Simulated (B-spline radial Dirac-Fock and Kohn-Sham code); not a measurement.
Magnetic form factor of the 5d shell of Lr²⁶⁺

System: the Lr²⁶⁺ ion, [Xe] 4f14 5d9.

Input of the calculation (task.json; shells as n, l, electrons):

```json
{"items": [{
  "Z": 103,
  "q": 26,
  "cfg": [[1, 0, 2], [2, 0, 2], [2, 1, 6], [3, 0, 2], [3, 1, 6], [3, 2, 10], [4, 0, 2], [4, 1, 6], [4, 2, 10], [4, 3, 14], [5, 0, 2], [5, 1, 6], [5, 2, 9]],
  "A": 266,
  "rrms": 5.9465,
  "do": ["scatter"],
  "s": [0.0, 0.09, 0.1, 0.12, 0.15, 0.18, 0.21, 0.25, 0.31, 0.37, 0.44, 0.53, 0.63, 0.76, 0.91, 1.09, 1.3, 1.56, 1.87, 2.24, 2.69, 3.22, 3.86],
  "pz": [0, 0.1, 0.13, 0.18, 0.24, 0.32, 0.43, 0.57, 0.76, 1.0, 1.4, 1.8, 2.4, 3.2, 4.3, 5.7, 7.7, 10.0, 14.0, 18.0, 24.0],
  "hv_scatter": [1000, 2000, 5000, 8047.8, 10000, 30000, 100000, 1000000]
}]}
```

Command: `python xray_run.py task.json out`

Model: Dirac-Fock orbitals of the configuration average with a finite nucleus. Program: a radial atomic solver. ⟨j_K⟩ is the integral of the 5d radial density with the spherical Bessel function j_K(4πsr), s = sin θ/λ.

```csv
s (Å⁻¹),⟨j0⟩,⟨j2⟩,⟨j4⟩
0,1.0000,0.0000,0.0000
0.09,0.9732,0.0107,0.0000
0.1,0.9670,0.0131,0.0001
0.12,0.9527,0.0188,0.0001
0.15,0.9269,0.0288,0.0003
0.18,0.8962,0.0407,0.0006
0.21,0.8610,0.0541,0.0011
0.25,0.8080,0.0739,0.0021
0.31,0.7181,0.1062,0.0047
0.37,0.6200,0.1394,0.0090
0.44,0.5017,0.1758,0.0164
0.53,0.3546,0.2139,0.0300
0.63,0.2115,0.2389,0.0498
0.76,0.0739,0.2400,0.0795
0.91,-0.0110,0.2034,0.1112
1.09,-0.0305,0.1311,0.1331
1.3,0.0025,0.0505,0.1280
1.56,0.0456,-0.0033,0.0881
```

Radial moments of the shell: ⟨r²⟩ = 0.4547, ⟨r⁴⟩ = 0.2891, ⟨r⁶⟩ = 0.2362 in powers of bohr.
